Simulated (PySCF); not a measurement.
Isomers of C2H4BN. Gas-phase values, no solvent. One relaxed conformer stands for each flexible species; it need not be the lowest. Strings in code marks are SMILES.

Calculation: TPSSh-D3(BJ)/def2-TZVP // CAM-B3LYP-D3(BJ)/def2-TZVP (PySCF). All candidates: neutral, multiplicity 1. Delta-SCF ions had no search for a lower state. 

| Quantity | Result |
|---|---|
| vertical ionisation energy (Delta-SCF) | 8.48 eV |
| HOMO–LUMO gap | 3.56 eV |
| LUMO | -2.27 eV |

Problem. Identify which member has these values.
A) `CB=C=N`
B) `CBC#N`
C) `BN=C=C`
D) `[H]/B=C/N=C`

Solution. D, `[H]/B=C/N=C`. The others give `CB=C=N`: 7.58 eV, 1.60 eV, -3.19 eV; `CBC#N`: 11.59 eV, 5.64 eV, -3.08 eV; `BN=C=C`: 9.04 eV, 4.85 eV, -1.54 eV
